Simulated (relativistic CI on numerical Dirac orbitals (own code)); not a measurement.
## Sensitivity of the levels of Rg XCIII to α and to the nuclear radius

Calculated at this level of theory: Dirac-Coulomb-Breit CI, separate exchange-only KLI orbitals for each configuration, derivatives by finite differences, unscaled Slater integrals, QED left out (own radial code, finite nucleus).

Configurations in the expansion (outside the closed core [Ne]): 3s2.3p6.3d, 3s2.3p5.3d2, 3s.3p6.3d2, 3s2.3p6.4s, 3s2.3p6.4p, 3p6.3d3, 3p5.3d4. Double excitations out of closed p, d and f shells are left out; levels of such configurations are missing from the list, as are those of other unlisted configurations, and high levels can miss mixing partners.

With x = (α/α₀)² − 1 an excitation energy changes as ω = ω₀ + qx; K = 2q/ω₀ is the relative enhancement. Terms are leading LS components, so labels can repeat. The field-shift factor is F = δν/δ⟨r²⟩ for the transition from the lowest level.

Lowest level 3s2.3p6.3d 2D_3/2.

```tsv
Level	ω₀ (cm⁻¹)	q (cm⁻¹)	F (GHz/fm²)
3s2.3p5.3d2 4D°_3/2	3566596	481500	796
3s2.3p5.3d2 4D°_1/2	3643126	505700	806
3s2.3p5.3d2 4F°_5/2	3657632	466600	800
3s2.3p5.3d2 2G°_7/2	3661210	440800	796
3s2.3p5.3d2 2P°_3/2	4030555	523400	824
3s2.3p6.3d 2D_5/2	4048384	4.259e+06	1050
3s2.3p5.3d2 4D°_5/2	7522719	4.718e+06	1840
3s2.3p5.3d2 4G°_9/2	7554138	4.676e+06	1840
3s2.3p5.3d2 4F°_7/2	7619100	4.7e+06	1850
3s2.3p5.3d2 2H°_11/2	7686060	4.643e+06	1840
3s2.3p5.3d2 4D°_3/2	7688957	4.724e+06	1850
3s2.3p5.3d2 4P°_5/2	7701551	4.709e+06	1850
3s2.3p5.3d2 2G°_7/2	7723971	4.685e+06	1850
3s2.3p5.3d2 2S°_1/2	7837921	4.731e+06	1850
3s2.3p5.3d2 2G°_7/2	7884671	4.704e+06	1860
3s2.3p5.3d2 4D°_5/2	7915548	4.731e+06	1870
3s2.3p5.3d2 2G°_9/2	7937539	4.685e+06	1860
3s2.3p5.3d2 4S°_3/2	7977836	4.753e+06	1870
3s2.3p5.3d2 2D°_3/2	8223352	4.767e+06	1820
3s2.3p5.3d2 2F°_5/2	8284578	4.732e+06	1880
3s2.3p5.3d2 2P°_1/2	8357450	4.748e+06	1850
3s2.3p5.3d2 4G°_11/2	11580028	8.911e+06	2890
3s2.3p5.3d2 2D°_5/2	11714685	8.955e+06	2900
```

At this charge energies of transitions that change n are usually good to better than 1 %, and those within a shell (Δn = 0) to a few per cent.

(1) Which transition from the lowest level has the largest |K|?

Answers

(1) 3s2.3p6.3d 2D_5/2 at 4048384 cm⁻¹, K = 2.1.
